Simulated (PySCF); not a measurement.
Constitutional and geometric isomers with formula C2H4N2. Isolated molecules, 0 K electronic values unless said otherwise. One relaxed conformer stands for each flexible species; it need not be the lowest. Strings in code marks are SMILES. All members: neutral, multiplicity 1. Level: PBE-D3(BJ)/def2-TZVP // r2SCAN-D4/def2-TZVP (PySCF). Delta-SCF ions had no search for a lower state.  The removal energy is E(N − 1 electrons) − E(N electrons) at the parent's geometry; ε(HOMO) is measured against the vacuum level.

| species | −ε(HOMO) (eV) | vertical ionisation energy (Delta-SCF) (eV) |
|---|---|---|
| `N=C=CN` (C–C–N–H torsion 124°) | 4.62 | 7.96 |
| `NC#CN` | 4.75 | 8.13 |
| `[H]/N=C\N=C` (C–N–C–N torsion 67°) | 6.12 | 9.54 |
| `CNC#N` | 6.16 | withheld |
| `[H]/N=C\C=N/[H]` (N–C–C–N torsion 180°) | 6.31 | 9.68 |
| `CN=C=N` | 6.34 | 9.85 |

Question: Fit vertical ionisation energy (Delta-SCF) = a + b·x to the 5 complete rows by least squares, with x = −ε(HOMO) in eV. Give a, b and the rms residual, and predict the withheld value.

Answer: Means of the 5 rows: x̄ = 5.628, ȳ = 9.032 eV. Σ(x − x̄)² = 3.0011 and Σ(x − x̄)(y − ȳ) = 3.1468, so b = 1.049 and a = ȳ − b·x̄ = 3.128 eV. The rms residual is 0.045 eV. At x = 6.16 the line gives 9.59 eV. The run for `CNC#N` gave 9.73 eV, so the line is off by 0.14 eV, more than twice the rms residual.

Codes: PySCF.
